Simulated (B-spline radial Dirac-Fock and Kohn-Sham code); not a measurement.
# 3d5/2 emission of Hs²⁺

System: hassium as Hs²⁺, configuration [Rn] 5f14 6d5 7s1 (predicted ground configuration).

The run's input, task.json:

```json
{"items": [{
  "Z": 108,
  "q": 2,
  "cfg": [[1, 0, 2], [2, 0, 2], [2, 1, 6], [3, 0, 2], [3, 1, 6], [3, 2, 10], [4, 0, 2], [4, 1, 6], [4, 2, 10], [4, 3, 14], [5, 0, 2], [5, 1, 6], [5, 2, 10], [5, 3, 14], [6, 0, 2], [6, 1, 6], [6, 2, 5], [7, 0, 1]],
  "A": 269,
  "rrms": 5.9666,
  "do": ["binding", "quiet", "decay"],
  "holes": ["K", "L1", "L2", "L3", "M1", "M2", "M3", "M4", "M5", "N1", "N2", "N3", "N4", "N5", "N6", "N7"]
}]}
```

Run with: `python xray_run.py task.json out`

These are calculated numbers from a radial finite-basis atomic code; the model is independent-particle rates on relativistic LDA orbitals of the hole state (multipoles up to L = 3, Coulomb Auger matrix elements, transition energies from Dirac-Fock).

```
       line  multipole  energy (eV)  width (meV)  share (%)
Mζ1 (M5-N3)         E1       3777.7         11.2       2.38
Mα2 (M5-N6)         E1       4716.8         19.4       4.10
Mα1 (M5-N7)         E1       4744.9          380       80.3
      M5-O3         E1       5183.7         2.92      0.619
      M5-O6         E1       5536.1         2.84      0.601
      M5-P3         E1       5540.1        0.524      0.111
      M5-O7         E1       5540.4         55.8       11.8
```

The listed lines hold 100.0 % of the radiative rate. The radiative width is 0.472 eV in the length form and 0.474 eV in the velocity form; the two differ because the transition energies are not eigenvalue differences of the potential that gave the orbitals.
